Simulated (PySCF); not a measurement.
PySCF input (CCSD(T)/cc-pVDZ):

```python
from pyscf import gto, scf, mp, cc as ccmod

mol = gto.M(
    atom='''
    Si   -0.01646950    0.01731768    0.93641135
    Cl    1.06105131    1.22723111   -0.38986665
    Cl   -1.04748819   -1.24149273   -0.38129564
    ''',
    basis='cc-pvdz',
    charge=0,
    spin=0,
    verbose=4,
)

mf = scf.RHF(mol)
mf.conv_tol = 1e-10
mf.max_cycle = 100
mf.kernel()
mp2 = mp.MP2(mf, frozen=15).run()
cc = ccmod.CCSD(mf, frozen=15)
cc.max_cycle = 100
cc.kernel()
et = cc.ccsd_t()
print(f'E(CCSD(T)) = {cc.e_tot + et:.9f}')
```

Output:

```
PySCF version 2.14.0

[INPUT] verbose = 4
[INPUT] num. atoms = 3
[INPUT] num. electrons = 48
[INPUT] charge = 0
[INPUT] spin (= nelec alpha-beta = 2S) = 0
[INPUT] symmetry False subgroup None
[INPUT] Mole.unit = angstrom
[INPUT] Symbol           X                Y                Z      unit          X                Y                Z       unit  Magmom
[INPUT]  1 Si    -0.016469500000   0.017317680000   0.936411350000 AA   -0.031122844409   0.032725672313   1.769560991434 Bohr   0.0
[INPUT]  2 Cl     1.061051310000   1.227231110000  -0.389866650000 AA    2.005096380011   2.319130689446  -0.736741193602 Bohr   0.0
[INPUT]  3 Cl    -1.047488190000  -1.241492730000  -0.381295640000 AA   -1.979465797816  -2.346081245339  -0.720544332091 Bohr   0.0

nuclear repulsion = 167.40751156072
number of shells = 15
number of NR pGTOs = 123
number of NR cGTOs = 54
basis = cc-pvdz
ecp = {}

******** <class 'pyscf.scf.hf.RHF'> ********
method = RHF
initial guess = minao
damping factor = 0
level_shift factor = 0
DIIS = <class 'pyscf.scf.diis.CDIIS'>
diis_start_cycle = 1
diis_space = 8
diis_damp = 0
SCF conv_tol = 1e-10
SCF conv_tol_grad = None
SCF max_cycles = 100
direct_scf = True
direct_scf_tol = 1e-13
Set gradient conv threshold to 1e-05
Initial guess from minao.
init E= -1208.0722488237
  HOMO = -0.258045643297881  LUMO = -0.0305306824788572  gap/eV = 6.19100
cycle= 1 E= -1207.95380914267  delta_E= 0.118  |g|= 0.365  |ddm|= 1.54
  HOMO = -0.401150006285328  LUMO = -0.0400745561209519  gap/eV = 9.82536
cycle= 2 E= -1207.99592622783  delta_E= -0.0421  |g|= 0.181  |ddm|= 0.666
  HOMO = -0.379072442841702  LUMO = 0.00392388208980754  gap/eV = 10.42186
cycle= 3 E= -1208.0065141762  delta_E= -0.0106  |g|= 0.0233  |ddm|= 0.186
  HOMO = -0.377065167323722  LUMO = 0.00873339375952886  gap/eV = 10.49811
cycle= 4 E= -1208.00706112037  delta_E= -0.000547  |g|= 0.006  |ddm|= 0.0715
  HOMO = -0.377855353792483  LUMO = 0.00776168452745507  gap/eV = 10.49317
cycle= 5 E= -1208.00710611695  delta_E= -4.5e-05  |g|= 0.00144  |ddm|= 0.0228
  HOMO = -0.377630504377449  LUMO = 0.00794878804408028  gap/eV = 10.49215
cycle= 6 E= -1208.0071087018  delta_E= -2.58e-06  |g|= 0.000351  |ddm|= 0.00509
  HOMO = -0.377607017452682  LUMO = 0.00795824319413074  gap/eV = 10.49177
cycle= 7 E= -1208.00710882205  delta_E= -1.2e-07  |g|= 7.82e-05  |ddm|= 0.000981
  HOMO = -0.377587265485101  LUMO = 0.00796928012052023  gap/eV = 10.49153
cycle= 8 E= -1208.0071088268  delta_E= -4.75e-09  |g|= 2.01e-05  |ddm|= 0.000146
  HOMO = -0.377588605168401  LUMO = 0.00796703155302869  gap/eV = 10.49150
cycle= 9 E= -1208.0071088272  delta_E= -4.08e-10  |g|= 4.18e-06  |ddm|= 4.83e-05
  HOMO = -0.377588754469827  LUMO = 0.00796673216623089  gap/eV = 10.49150
cycle= 10 E= -1208.00710882722  delta_E= -1.86e-11  |g|= 1.04e-06  |ddm|= 8.52e-06
  HOMO = -0.377588666189183  LUMO = 0.00796680534852423  gap/eV = 10.49150
Extra cycle  E= -1208.00710882722  delta_E= -2.27e-12  |g|= 4.24e-07  |ddm|= 1.71e-06
converged SCF energy = -1208.00710882722

******** <class 'pyscf.mp.mp2.RMP2'> ********
nocc = 9, nmo = 39
frozen orbitals 15
E(RMP2) = -1208.35121985653  E_corr = -0.344111029310286
E(SCS-RMP2) = -1208.34107884433  E_corr = -0.333970017104598
E_corr(same-spin) = -0.0911114054627832
E_corr(oppo-spin) = -0.252999623847503

******** <class 'pyscf.cc.ccsd.CCSD'> ********
CC2 = 0
CCSD nocc = 9, nmo = 39
frozen orbitals 15
max_cycle = 100
direct = 0
conv_tol = 1e-07
conv_tol_normt = 1e-05
diis_space = 6
diis_start_cycle = 0
diis_start_energy_diff = 1e+09
Init t2, MP2 energy = -1208.35121985767  E_corr(MP2) -0.34411103044256
Init E_corr(CCSD) = -0.344111030442669
cycle = 1  E_corr(CCSD) = -0.366872778188328  dE = -0.0227617477  norm(t1,t2) = 0.059472
cycle = 2  E_corr(CCSD) = -0.374576182979761  dE = -0.00770340479  norm(t1,t2) = 0.0210872
cycle = 3  E_corr(CCSD) = -0.376508181152685  dE = -0.00193199817  norm(t1,t2) = 0.0109647
cycle = 4  E_corr(CCSD) = -0.377854194228386  dE = -0.00134601308  norm(t1,t2) = 0.00431054
cycle = 5  E_corr(CCSD) = -0.377651547897711  dE = 0.000202646331  norm(t1,t2) = 0.00116038
cycle = 6  E_corr(CCSD) = -0.377647760003654  dE = 3.78789406e-06  norm(t1,t2) = 0.000281294
cycle = 7  E_corr(CCSD) = -0.37765829686698  dE = -1.05368633e-05  norm(t1,t2) = 0.000105153
cycle = 8  E_corr(CCSD) = -0.377658692009406  dE = -3.95142426e-07  norm(t1,t2) = 2.75569e-05
cycle = 9  E_corr(CCSD) = -0.37765804098561  dE = 6.51023796e-07  norm(t1,t2) = 1.16232e-05
cycle = 10  E_corr(CCSD) = -0.377658076584321  dE = -3.55987106e-08  norm(t1,t2) = 3.51353e-06
CCSD converged
E(CCSD) = -1208.384766903808  E_corr = -0.3776580765843207
CCSD(T) correction = -0.0101327739571835
E(CCSD(T)) = -1208.394899678
```
